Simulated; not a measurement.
Species: Ge2+. Configuration: [Ne] 3s2 3p5 3d10 4s2 4d1 (not the ground configuration). Calculated with a radial shooting solver on a logarithmic mesh with Libxc functionals: Dirac Kohn-Sham, PBE, spin-unpolarised, spherical densities, finite nucleus; open shells are shared between the two j in proportion to 2j + 1; Fermi nuclear charge, rms radius 4.0742 fm.

Normalised radial functions P(r) = r R(r) (large component), r in bohr:

r,3d3/2,4p1/2,4d5/2
0.00318,0.0000,0.0017,0.0000
0.003644,0.0000,0.0021,0.0000
0.004208,0.0000,0.0027,0.0000
0.00486,0.0001,0.0034,0.0000
0.005568,0.0001,0.0043,0.0000
0.00643,0.0001,0.0054,0.0000
0.007367,0.0002,0.0068,0.0000
0.008508,0.0003,0.0087,0.0001
0.009748,0.0004,0.0110,0.0001
0.01126,0.0007,0.0141,0.0001
0.013,0.0010,0.0179,0.0002
0.0149,0.0014,0.0225,0.0003
0.0172,0.0021,0.0285,0.0004
0.01971,0.0031,0.0354,0.0007
0.02276,0.0045,0.0444,0.0010
0.02608,0.0065,0.0547,0.0014
0.03012,0.0096,0.0676,0.0021
0.03478,0.0140,0.0828,0.0031
0.03985,0.0199,0.0993,0.0044
0.04602,0.0287,0.1188,0.0063
0.05272,0.0403,0.1386,0.0089
0.06089,0.0572,0.1603,0.0127
0.06976,0.0789,0.1802,0.0175
0.08056,0.1095,0.1986,0.0244
0.09304,0.1501,0.2116,0.0335
0.1066,0.1995,0.2161,0.0445
0.1231,0.2652,0.2089,0.0592
0.141,0.3414,0.1879,0.0762
0.1629,0.4373,0.1478,0.0975
0.1866,0.5414,0.0921,0.1205
0.2155,0.6628,0.0155,0.1470
0.2489,0.7904,-0.0744,0.1742
0.2852,0.9091,-0.1640,0.1986
0.3293,1.0235,-0.2525,0.2203
0.3773,1.1108,-0.3176,0.2341
0.4357,1.1708,-0.3535,0.2384
0.4992,1.1888,-0.3459,0.2299
0.5765,1.1632,-0.2879,0.2055
0.6658,1.0933,-0.1794,0.1643
0.7628,0.9926,-0.0380,0.1100
0.881,0.8592,0.1390,0.0374
1.009,0.7190,0.3151,-0.0436
1.166,0.5678,0.4906,-0.1396
1.335,0.4325,0.6279,-0.2362
1.542,0.3059,0.7264,-0.3392
1.781,0.2023,0.7651,-0.4353
2.041,0.1273,0.7435,-0.5114
2.357,0.0714,0.6651,-0.5670
2.7,0.0376,0.5538,-0.5892
3.118,0.0169,0.4179,-0.5764
3.573,0.0070,0.2928,-0.5303
4.126,0.0024,0.1806,-0.4513
4.765,0.0007,0.0985,-0.3532
5.459,0.0002,0.0490,-0.2571
6.305,0.0000,0.0200,-0.1652
7.223,0.0000,0.0073,-0.0967
8.342,0.0000,0.0020,-0.0475
9.557,0.0000,0.0005,-0.0208
11.04,0.0000,0.0001,-0.0072

3d3/2: eigenvalue -64.542 eV, 0 radial nodes, <r> = 0.694 bohr, 90 % of the charge inside 1.16 bohr. 4p1/2 (empty): eigenvalue -24.737 eV, 2 radial nodes at r = 0.221, 0.788 bohr, <r> = 2.11 bohr, 90 % of the charge inside 3.15 bohr. 4d5/2: eigenvalue -11.401 eV, 1 radial node at r = 0.940 bohr, <r> = 3.28 bohr, 90 % of the charge inside 4.98 bohr.

The calculation behind this needed 0.16 s (wall time) on one thread (processor not recorded).
